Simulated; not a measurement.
C2H4N (SMILES C1C[N-]1), charge -1, singlet, at a GFN2-xTB geometry (a gas-phase anion, which may not be bound at this level); the program with CCSD(T)/6-31G*.

The program was given this input:
Input:
```yaml
crystal:
  periodic: [false, false, false]
  atoms:
    - {symbol: C, position_ang: [0.00053708, -0.29763305, 0.73739135]}
    - {symbol: N, position_ang: [0.02207973, 0.89812000, -0.00210434]}
    - {symbol: C, position_ang: [-0.01524667, -0.30069722, -0.73598944]}
    - {symbol: H, position_ang: [-0.91663414, -0.64909318, 1.27941084]}
    - {symbol: H, position_ang: [-0.94380325, -0.65436763, -1.25676992]}
    - {symbol: H, position_ang: [0.91065294, -0.69406156, 1.25992935]}
    - {symbol: H, position_ang: [0.88348383, -0.69933602, -1.27625141]}
basis:
  gaussian:
    orbitals: 6-31G*
total_charge: -1
magnetization: {spin_polarized: false}
correlation: {method: ccsd_t}
```

What the program printed (banner, timings and long lists left out):

```
Functional definition: HF
559 factors; integrals over basis functions are off by at most 5.0e-4 eV
mean field evaluation 1: about -3600.2485 eV, gradient 2.6e1 eV
mean field evaluation 2: about -3600.2500 eV, gradient 2.6e1 eV
mean field evaluation 4: about -3601.9655 eV, gradient 3.2e0 eV
mean field evaluation 8: about -3601.9967 eV, gradient 5.4e-5 eV
mean field evaluation 16: about -3601.9650 eV, gradient 3.2e0 eV
mean field -3601.99658353 eV, -132.3709329236 hartree, gradient 2.2e-6 eV, S^2 0.000000; 0 other end points of the search recorded, 0 dependent functions left out
3 core orbitals not correlated
reference -3601.99658353 eV, -132.3709329236 hartree; 9, 9 occupied and 41, 41 virtual orbitals, 559 factors
second order -11.72713105 eV of doubles, -0.00000000 eV of singles
cycle   1  -11.98711617 eV  change   -2.6e-1 eV  update   8.0e-2
cycle   2  -12.33443588 eV  change   -3.5e-1 eV  update   2.3e-2
cycle   3  -12.40494732 eV  change   -7.1e-2 eV  update   1.3e-2
cycle   4  -12.40121574 eV  change    3.7e-3 eV  update   3.9e-3
cycle   5  -12.40150062 eV  change   -2.8e-4 eV  update   1.9e-3
cycle   6  -12.40116584 eV  change    3.3e-4 eV  update   5.5e-4
cycle   7  -12.40086457 eV  change    3.0e-4 eV  update   1.2e-4
cycle   8  -12.40086791 eV  change   -3.3e-6 eV  update   4.0e-5
cycle   9  -12.40087479 eV  change   -6.9e-6 eV  update   8.9e-6
perturbative correction -0.41784393 eV, -0.0153554811 hartree
Total energy: -3614.81530225 eV, -132.8420121477 hartree
```
